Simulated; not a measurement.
Reading a saddle point

A first-order saddle point of C₃H₁₀Si, singlet, PBE0-D4/def2-TZVP, with one imaginary mode of 947i cm⁻¹:

| atom | x (Å) | y (Å) | z (Å) |
| --- | --- | --- | --- |
| Si1 | -1.3198 | -0.8763 | 0.4252 |
| H2 | -1.2245 | 0.6055 | -0.1358 |
| H3 | -0.7898 | -1.3196 | -0.9210 |
| H4 | -2.4419 | -1.8953 | 0.5070 |
| H5 | -1.5366 | -0.2682 | 1.7851 |
| C6 | 0.7354 | -0.5367 | 0.8494 |
| C7 | 0.4350 | 0.6852 | 0.2253 |
| C8 | 0.8548 | 0.9404 | -1.1802 |
| H9 | 0.8473 | -0.5687 | 1.9249 |
| H10 | 1.3170 | -1.2627 | 0.2928 |
| H11 | 0.2024 | 1.5374 | 0.8565 |
| H12 | 0.3946 | 1.8365 | -1.5967 |
| H13 | 1.9425 | 1.0452 | -1.2328 |
| H14 | 0.5837 | 0.0775 | -1.7997 |

Computed with an electronic-structure code (basis: def2-TZVPP and def2-QZVPP); correlated methods freeze the cores. Extrapolation: Hartree–Fock as exp(−7.88 √X), correlation as X^−2.97.

(1) Which contacts change along the imaginary mode, and what lies on either side? (A judgement: the text doesn't fix the answer.)

(2) Which side is lower, and how far does the saddle lie above each? (To be estimated.)

The T1 diagnostic stays at or below 0.018.

## Answers

(1) Computed: The step is C₃H₆ (C=CC) + SiH₄ → C₃H₁₀Si (CCC[SiH3]), with the molecules in contact on both sides. Shortening one way: Si1–C6, H2–C7; lengthening the same way: Si1–H2.
```
  pair  one side (Å)  saddle (Å)  other side (Å)
Si1–C6          3.61        2.13            1.88
 H2–C7          3.19        1.70            1.10
Si1–H2          1.48        1.59            3.07
```

(2) The calculation gives: The side with Si1–C6, H2–C7 short is lower by 1.193 eV; the saddle lies 3.415 eV above it and 2.221 eV above the other (CCSD(T) at an estimated basis limit (MP2 extrapolated from triple and quadruple zeta, plus CCSD(T) − MP2 in triple zeta); electronic energies).

For scale, one of the runs: CCSD(T)/def2-TZVPP, 275 basis functions (an equivalent command: `dft run in.yaml --threads 4`). The run took 2.8 min on 4 CPU threads (shared host), with 7.4 GiB of host memory at its peak.
